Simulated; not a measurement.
Program: an electronic-structure code.

Input:

```yaml
crystal:
  periodic: [false, false, false]
  atoms:
    - { symbol: C, position_ang: [0.884798, -1.447892, 1.261713] }
    - { symbol: O, position_ang: [0.37322, -0.957245, 0.033181] }
    - { symbol: C, position_ang: [-0.101379, 0.300142, 0.028886] }
    - { symbol: "N", position_ang: [-0.095975, 1.020398, 1.068921] }
    - { symbol: Si, position_ang: [-0.740375, 0.788344, -1.682088] }
    - { symbol: F, position_ang: [-1.263242, 2.314788, -1.482944] }
    - { symbol: H, position_ang: [1.219954, -2.473892, 1.07002] }
    - { symbol: H, position_ang: [0.108163, -1.435155, 2.040536] }
    - { symbol: H, position_ang: [1.723188, -0.827264, 1.610741] }
    - { symbol: H, position_ang: [-0.494989, 1.940437, 0.871432] }
    - { symbol: H, position_ang: [-1.88174, -0.059089, -2.097124] }
    - { symbol: H, position_ang: [0.345277, 0.781126, -2.689275] }
basis:
  gaussian: { orbitals: def2-SVP }
hamiltonian:
  xc: cam_b3lyp
  dispersion: d4
neb:
  order_check: false
  images: 8
  f_tol: 0.03
  max_iterations: 8
  initial_path: idpp
  climbing: false
  final_atoms:
    - { symbol: H, position_ang: [0.35950776, 0.72083207, -2.74353495] }
    - { symbol: H, position_ang: [-1.85387509, -0.14740149, -2.16062017] }
    - { symbol: H, position_ang: [0.12698342, 0.96752497, 1.78009345] }
    - { symbol: H, position_ang: [1.67674272, -0.6923233, 1.58916693] }
    - { symbol: H, position_ang: [0.04440325, -1.29656042, 2.03096946] }
    - { symbol: H, position_ang: [1.15598687, -2.32794195, 1.07779205] }
    - { symbol: F, position_ang: [-1.37903052, 2.30570549, -1.84526736] }
    - { symbol: Si, position_ang: [-0.77894406, 0.8069801, -1.79747085] }
    - { symbol: "N", position_ang: [-0.23739149, 1.29530811, 0.88119631] }
    - { symbol: C, position_ang: [-0.17189928, 0.43873961, -0.0439932] }
    - { symbol: O, position_ang: [0.31363332, -0.82780436, 0.0182052] }
    - { symbol: C, position_ang: [0.8207831, -1.29836085, 1.24746213] }
```

Launched with:

```bash
$ dft run input.yaml --threads 2 --pin off --max-ram 3072MiB --backend cpu --events-out ev --progress --plain --runs-dir out
```

Task: Does this input run?

Result: The program refused the input.

```
Error: 12 input errors — fix all and re-run
  1. invalid value for `neb.final_atoms`: atom 0 is H but atom 0 of crystal.atoms is C — the final endpoint must list the same atoms in the same order
  2. invalid value for `neb.final_atoms`: atom 1 is H but atom 1 of crystal.atoms is O — the final endpoint must list the same atoms in the same order
  3. invalid value for `neb.final_atoms`: atom 2 is H but atom 2 of crystal.atoms is C — the final endpoint must list the same atoms in the same order
  4. invalid value for `neb.final_atoms`: atom 3 is H but atom 3 of crystal.atoms is N — the final endpoint must list the same atoms in the same order
  5. invalid value for `neb.final_atoms`: atom 4 is H but atom 4 of crystal.atoms is Si — the final endpoint must list the same atoms in the same order
  6. invalid value for `neb.final_atoms`: atom 5 is H but atom 5 of crystal.atoms is F — the final endpoint must list the same atoms in the same order
  7. invalid value for `neb.final_atoms`: atom 6 is F but atom 6 of crystal.atoms is H — the final endpoint must list the same atoms in the same order
  8. invalid value for `neb.final_atoms`: atom 7 is Si but atom 7 of crystal.atoms is H — the final endpoint must list the same atoms in the same order
  9. invalid value for `neb.final_atoms`: atom 8 is N but atom 8 of crystal.atoms is H — the final endpoint must list the same atoms in the same order
 10. invalid value for `neb.final_atoms`: atom 9 is C but atom 9 of crystal.atoms is H — the final endpoint must list the same atoms in the same order
 11. invalid value for `neb.final_atoms`: atom 10 is O but atom 10 of crystal.atoms is H — the final endpoint must list the same atoms in the same order
 12. invalid value for `neb.final_atoms`: atom 11 is C but atom 11 of crystal.atoms is H — the final endpoint must list the same atoms in the same order
```

Run time: the CAM-B3LYP-D4/def2-SVP path search behind this (12 atoms in its input) lasted 0.02 s of wall time on 2 threads of Arm Neoverse V2. The host was shared, so the time is rough. The program was a development build.
